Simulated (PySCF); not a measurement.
CH$_{3}$, charge +1, singlet, at a GFN2-xTB geometry (a state made from the parent by changing its charge); WB97M-V/def2-TZVP (PySCF).

Input for PySCF:
```python
from pyscf import gto, scf, dft

mol = gto.Mole()
mol.atom = '''
    C     0.00000000    0.00000000    0.00000000
    H     1.08014530   -0.22160089    0.00160170
    H    -0.73197963   -0.82463006   -0.00380554
    H    -0.34816567    1.04623095    0.00220384
'''
mol.basis = 'def2-tzvp'
mol.charge = 1
mol.verbose = 5
mol.build()

mf = dft.RKS(mol)
mf.xc = 'wb97m_v'
mf.kernel()
mf.analyze()
```

Task: Predict the main parts of the log of this PySCF run.

Result: 
```
PySCF version 2.14.0

[INPUT] verbose = 5
[INPUT] max_memory = 4000
[INPUT] num. atoms = 4
[INPUT] num. electrons = 8
[INPUT] charge = 1
[INPUT] spin (= nelec alpha-beta = 2S) = 0
[INPUT] symmetry False subgroup None
[INPUT] Mole.unit = angstrom
[INPUT] Symbol           X                Y                Z      unit          X                Y                Z       unit  Magmom
[...]
[INPUT] ---------------- BASIS SET ----------------
[INPUT] l, kappa, [nprim/nctr], expnt,             c_1 c_2 ...
[INPUT] C
[...]
                                2035.233368       0.0017232738252
                                463.22562359      0.0089255715314
                                131.20019598      0.035727984502
                                42.853015891      0.11076259931
                                15.584185766      0.24295627626
[...]
                                2.5764896527      0.23744968655
[...]
                                7.9582622826      0.035864109092
                                2.3780826883      0.14215873329
                                0.81433208183     0.34270471845
[...]
[INPUT] H
[...]
                                5.1235746         0.045021094
                                1.1646626         0.20189726
[...]
nuclear repulsion = 9.46974120628071
number of shells = 23
number of NR pGTOs = 70
number of NR cGTOs = 49
basis = def2-tzvp
ecp = {}

******** <class 'pyscf.dft.rks.RKS'> ********
method = RKS
initial guess = minao
damping factor = 0
level_shift factor = 0
DIIS = <class 'pyscf.scf.diis.CDIIS'>
diis_start_cycle = 1
diis_space = 8
diis_damp = 0
SCF conv_tol = 1e-09
SCF conv_tol_grad = None
SCF max_cycles = 50
direct_scf = True
direct_scf_tol = 1e-13
XC library pyscf.dft.libxc version 7.1.2
    S. Lehtola, C. Steigemann, M. J. T. Oliveira, and M. A. L. Marques,  SoftwareX 7, 1–5 (2018)
XC functionals = wb97m_v
    N. Mardirossian and M. Head-Gordon,  J. Chem. Phys. 144, 214110 (2016)
radial grids:
    Treutler-Ahlrichs [JCP 102, 346 (1995); DOI:10.1063/1.469408] (M4) radial grids

becke partition: Becke, JCP 88, 2547 (1988); DOI:10.1063/1.454033
pruning grids: <function nwchem_prune>
grids dens level: 3
symmetrized grids: False
atomic radii adjust function: <function treutler_atomic_radii_adjust>
** Following is NLC and NLC Grids **
NLC functional = wb97m_v
radial grids:
    Treutler-Ahlrichs [JCP 102, 346 (1995); DOI:10.1063/1.469408] (M4) radial grids

becke partition: Becke, JCP 88, 2547 (1988); DOI:10.1063/1.454033
[...]
converged SCF energy = -39.4611324389429
Total Energy =                         -39.461132438942883
[...]
0 C 4px         -0.09123  -0.16170  -0.00000   0.00000
0 C 4py         -0.16170   0.09123  -0.00000   0.00000
0 C 4pz         -0.00064  -0.00008  -0.00000  -0.00000
0 C 3dxy        -0.52452  -0.04912  -0.00001   0.00000
0 C 3dyz        -0.00094  -0.00156   0.00183  -0.00018
0 C 3dz^2       -0.00000  -0.00000  -0.37762   0.03677
0 C 3dxz        -0.00156   0.00094   0.00134  -0.00013
0 C 3dx2-y2     -0.04912   0.52452   0.00000  -0.00000
0 C 4dxy         0.39818   0.03729   0.00000  -0.00000
0 C 4dyz         0.00071   0.00119  -0.00111   0.00005
0 C 4dz^2        0.00000   0.00000   0.22880  -0.01020
0 C 4dxz         0.00119  -0.00071  -0.00081   0.00004
0 C 4dx2-y2      0.03729  -0.39818  -0.00000   0.00000
0 C 4f-3         0.00000  -0.00000  -0.41485   0.01530
0 C 4f-2         0.00218   0.00098  -0.00309   0.00011
0 C 4f-1        -0.37981   0.21430  -0.00001   0.00000
0 C 4f+0        -0.00367  -0.00045  -0.00000   0.00000
0 C 4f+1        -0.21429  -0.37982  -0.00001   0.00000
0 C 4f+2        -0.00098   0.00218   0.00009  -0.00000
0 C 4f+3         0.00000  -0.00000   0.59731  -0.02203
1 H 1s          -0.01093  -0.03396  -0.01548   0.00680
1 H 2s          -0.04015  -0.12477  -0.10977  -0.01316
1 H 3s          -0.05597  -0.17393  -0.19779  -0.00281
1 H 2px          0.12492   0.38338   0.17484  -0.06205
1 H 2py         -0.01850  -0.08095  -0.03587   0.01273
1 H 2pz          0.00021   0.00056   0.00026  -0.00009
2 H 1s           0.03487   0.00752  -0.01548   0.00680
2 H 2s           0.12813   0.02761  -0.10977  -0.01316
2 H 3s           0.17861   0.03849  -0.19779  -0.00281
2 H 2px          0.26596   0.06293  -0.11848   0.04205
2 H 2py          0.30195   0.06009  -0.13348   0.04737
2 H 2pz          0.00139   0.00030  -0.00062   0.00022
3 H 1s          -0.02394   0.02644  -0.01548   0.00680
3 H 2s          -0.08798   0.09715  -0.10977  -0.01316
3 H 3s          -0.12264   0.13543  -0.19779  -0.00281
3 H 2px         -0.08208   0.10101  -0.05636   0.02000
3 H 2py          0.26387  -0.28794   0.16935  -0.06010
3 H 2pz          0.00057  -0.00060   0.00036  -0.00013
 ** Mulliken pop on meta-lowdin orthogonal AOs  **
 ** Mulliken pop  **
 ** Mulliken atomic charges  **
charge of    0C =      0.25244
charge of    1H =      0.24919
charge of    2H =      0.24919
charge of    3H =      0.24919

WARN: System has nonzero charge 1; the dipole moment is origin-dependent.
Location of origin: [0. 0. 0.]

Dipole moment(X, Y, Z, Debye):  0.00000,  0.00001,  0.00000
```
